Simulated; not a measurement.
Results of a calculation; reference values are marked as such.
The plutonium ion Pu+, configuration [Rn] 5f6 7s1 (the NIST ground configuration). Level of theory: scalar-relativistic Kohn-Sham, SOGGA, spin-polarised, spherical densities, point nucleus; open shells are filled with parallel spins first (spin-orbit coupling, left out, can overturn this in heavy ions) (a radial shooting solver on a logarithmic mesh with Libxc functionals).

Unscreened Slater integrals over Kohn-Sham orbitals (eV). They are taken over the spin-up orbitals.

integral     value
F0(5f,5f)   18.011
F2(5f,5f)   8.7149
F4(5f,5f)   5.6098
F6(5f,5f)   4.0897
F0(5f,7s)   8.2897
G3(5f,7s)  0.61647
F0(5f,6p)   15.216
F2(5f,6p)   6.9247
G2(5f,6p)   4.9659
G4(5f,6p)   3.5815
F0(5f,6s)   17.484
G3(5f,6s)   5.7344
F0(7s,7s)   6.6264
F0(7s,6p)   8.0897
G1(7s,6p)  0.84289
F0(7s,6s)   8.2872
G0(7s,6s)  0.33235
F0(6p,6p)   13.879
F2(6p,6p)   7.5633
F0(6p,6s)   15.243
G1(6p,6s)   9.3874
F0(6s,6s)   17.309

Derived for the open shells (J is the average intra-shell exchange parameter used in DFT+U). 5f: F4/F2 = 0.644, F6/F2 = 0.469, J = (286 F2 + 195 F4 + 250 F6)/6435 = 0.7162 eV.

The run behind this took 0.34 s (wall time) on one thread (processor not recorded).
